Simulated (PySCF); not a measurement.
Isomers of C3H8Si. Isolated molecules, 0 K electronic values unless said otherwise. One relaxed conformer stands for each flexible species; it need not be the lowest. Strings in code marks are SMILES.

The HOMO from two functionals at the same geometries (PBE0-D3(BJ)/def2-TZVP), both in PySCF: PBE-D3(BJ)/def2-TZVP and PBE0-D3(BJ)/def2-TZVP. 

```
species                                 PBE-D3(BJ)/def2-TZVP (eV)  PBE0-D3(BJ)/def2-TZVP (eV)
--------------------------------------  -------------------------  --------------------------
`CC(C)=[SiH2]`                                              -4.96                       -5.86
`C/C=[SiH]/C`                                               -4.87                       -5.80
`C(C=[SiH2])C` (C–C–C–Si torsion 118°)                      -5.27                       -6.19
`C[C@@H]1C[SiH2]1`                                          -5.60                       -6.69
`C=[Si](C)C`                                                -4.93                       -5.91
`C=[SiH]CC` (C–Si–C–C torsion 1°)                           -5.24                       -6.21
`C[SiH]1CC1`                                                -5.52                       -6.65
`C1C[SiH2]C1`                                               -6.59                       -7.82
`C=C(C)[SiH3]`                                              -6.50                       -7.60
`C/C=C/[SiH3]`                                              -6.43                       -7.54
```

Over these rows, drawn at random from the members with no instability flagged (it was tested for open shells, ions and some series alone), PBE minus PBE0-D3(BJ): mean +1.04 eV, from +0.90 eV to +1.23 eV.
